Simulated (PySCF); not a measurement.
Someone meant to run MP2/def2-SVP (PySCF) on H$_{2}$S$_{2}$, charge -1, doublet, at the geometry of the source list (a state made from the parent by changing its charge; the spin is typed, not shown lowest) (in this run its highest filled SCF level lies above zero, so its values depend strongly on the basis, on diffuse functions most of all).

Input for PySCF:
```python
from pyscf import gto, scf, mp

mol = gto.Mole()
mol.atom = '''
    S    -0.901900    0.443900    0.487000
    S     0.900200    0.457200   -0.477800
    H    -1.530600   -0.450500   -0.292300
    H     1.532400   -0.450600    0.283100
'''
mol.basis = 'def2-svp'
mol.spin = 1
mol.verbose = 4
mol.build()

mf = scf.UHF(mol)
mf.kernel()

pt = mp.MP2(mf)
pt.kernel()
print('E(MP2) = %.10f' % pt.e_tot)
```

The log (banner, timings and long lists left out):

```
Traceback (most recent call last):
  File "input.py", line 13, in <module>
  File "site-packages/pyscf/gto/mole.py", line 2604, in build
  File "site-packages/pyscf/gto/mole.py", line 2392, in nelec
RuntimeError: Electron number 34 and spin 1 are not consistent
Note mol.spin = 2S = Nalpha - Nbeta, not 2S+1
```

### Question
Find the mistake and give the fix.

### Answer
The charge was left out. The program stops before any SCF cycle: `RuntimeError: Electron number 34 and spin 1 are not consistent`. Mend: charge=-1.
```diff
 mol.basis = 'def2-svp'
+mol.charge = -1
 mol.spin = 1
```
The mended run converges to -796.15087 Eh.
